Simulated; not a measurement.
`CB(Cl)Cl` + H₂S → `C[B-]([SH2+])(Cl)Cl`  (adduct formation)

Program: an electronic-structure code. Geometries: PBE0-D4/def2-TZVP. ΔE: electronic, gas phase. CBS: MP2 limit from def2 TZ/QZ plus the TZ coupled-cluster correction, frozen cores. This one scheme is used for every species. DFT in def2-TZVPP. B3LYP here is the variant with VWN-RPA as its local correlation; programs differ in this. HSE06 is defined as in plane-wave codes. One conformer a species, not always the lowest.

`CB(Cl)Cl`:

Cartesian coordinates in Å:
```
C -0.131 -0.717 0.206
B 0.090 0.762 -0.206
Cl 0.608 1.961 0.960
Cl -0.121 1.283 -1.864
H 0.826 -1.243 0.086
H -0.419 -0.821 1.253
H -0.853 -1.226 -0.434
```

H₂S:

Z-matrix (Å, degrees):
```
S
H 1 1.341
H 1 1.341 2 92.3
```

`C[B-]([SH2+])(Cl)Cl`:

```xyz
10

C     0.379    0.775    1.058
B     0.502   -0.356   -0.034
S    -1.036    0.113   -1.457
Cl    1.953   -0.259   -1.134
Cl    0.108   -2.045    0.514
H     0.514    1.776    0.641
H    -0.572    0.739    1.596
H     1.171    0.622    1.798
H    -2.112   -0.355   -0.798
H    -0.906   -1.010   -2.183
```

```json
{"level": "LDA (SPW92)", "ΔE (kJ/mol)": "-36.6", "difference from CCSD(T)/CBS": "-33.1"}
{"level": "BLYP-D4", "ΔE (kJ/mol)": "0.2", "difference from CCSD(T)/CBS": "3.7"}
{"level": "r2SCAN-D4", "ΔE (kJ/mol)": "-6.7", "difference from CCSD(T)/CBS": "-3.2"}
{"level": "r2SCANh-D4", "ΔE (kJ/mol)": "-6.8", "difference from CCSD(T)/CBS": "-3.3"}
{"level": "r2SCAN0-D4", "ΔE (kJ/mol)": "-7.2", "difference from CCSD(T)/CBS": "-3.7"}
{"level": "HSE06-D4", "ΔE (kJ/mol)": "-11.6", "difference from CCSD(T)/CBS": "-8.1"}
{"level": "BHLYP-D4", "ΔE (kJ/mol)": "2.7", "difference from CCSD(T)/CBS": "6.2"}
{"level": "revPBE", "ΔE (kJ/mol)": "17.9", "difference from CCSD(T)/CBS": "21.4"}
{"level": "BLYP", "ΔE (kJ/mol)": "28.6", "difference from CCSD(T)/CBS": "32.1"}
{"level": "B3LYP", "ΔE (kJ/mol)": "22.6", "difference from CCSD(T)/CBS": "26.1"}
{"level": "HSE06", "ΔE (kJ/mol)": "-0.8", "difference from CCSD(T)/CBS": "2.7"}
{"level": "MP2/def2-SVP", "ΔE (kJ/mol)": "-4.2", "difference from CCSD(T)/CBS": "-0.7"}
{"level": "MP2/def2-TZVPP", "ΔE (kJ/mol)": "-7.9", "difference from CCSD(T)/CBS": "-4.4"}
{"level": "HF/def2-QZVPP", "ΔE (kJ/mol)": "47.2", "difference from CCSD(T)/CBS": "50.7"}
{"level": "SCS-MP2/def2-QZVPP", "ΔE (kJ/mol)": "0.1", "difference from CCSD(T)/CBS": "3.6"}
{"level": "CCSD/CBS(def2)", "ΔE (kJ/mol)": "3.4", "difference from CCSD(T)/CBS": "6.9"}
{"level": "CCSD(T)/CBS", "ΔE (kJ/mol)": "-3.5", "difference from CCSD(T)/CBS": "0"}
```

(1) What do rigid-rotor, harmonic-oscillator terms from PBE0-D4/def2-TZVP frequencies (298.15 K, 1 bar) make of the CCSD(T)/CBS value? (Estimate.)

Largest T1 diagnostic among the species: 0.011.

Results:

(1) The calculation gave: ΔZPE = +10.3 kJ/mol, ΔH = +3.6 kJ/mol, ΔS = -160 J/(mol·K), ΔG = +51.3 kJ/mol. Modes under 50 cm⁻¹ make the entropy rough.

The D4 term adds −21.6 kJ/mol with B3LYP and −11.4 kJ/mol with PBE0; it sums over pairs of atoms, weighted by their polarisabilities, and B3LYP, whose exchange is more repulsive, gets the larger term. Leaving LDA and LC-ωPBE aside and taking each functional with its dispersion term where it has one, the values, not all of them listed here, spread over 27.6 kJ/mol, from revPBE-D4 to B2PLYP. LDA lies −36.6 kJ/mol from PBE without D4. From BLYP to BHLYP (50 % exact exchange), in def2-TZVPP and without D4, ΔE moves by −8.4 kJ/mol.

CCSD(T)/CBS has its own doubt, a few kJ/mol and more with outer-core shells, so smaller differences from it don't rank the levels.

Wall times of runs on species here (3 to 10 atoms): CCSD(T)/def2-SVP single point (3 runs), 0.15 to 4.8 s each on 2 to 4 threads; PBE-D4/def2-TZVPP single point (3 runs), 0.2 to 3.1 s each on 2 to 4 threads; r2SCAN0-D4/def2-TZVPP single point (3 runs), 0.55 to 7.5 s each on 2 to 4 threads; r2SCANh-D4/def2-TZVPP single point (3 runs), 0.4 to 7.5 s each on 2 to 4 threads; MP2/def2-QZVPP single point (2 runs), 11 to 26 s each on 4 threads; PBE0-D4/def2-TZVP vibrational analysis (3 runs), 2.9 s to 2.9 min each on 2 to 4 threads. The processor was Arm Neoverse V1 (where recorded). Some hosts were shared, so the times are rough. The program was a development build.
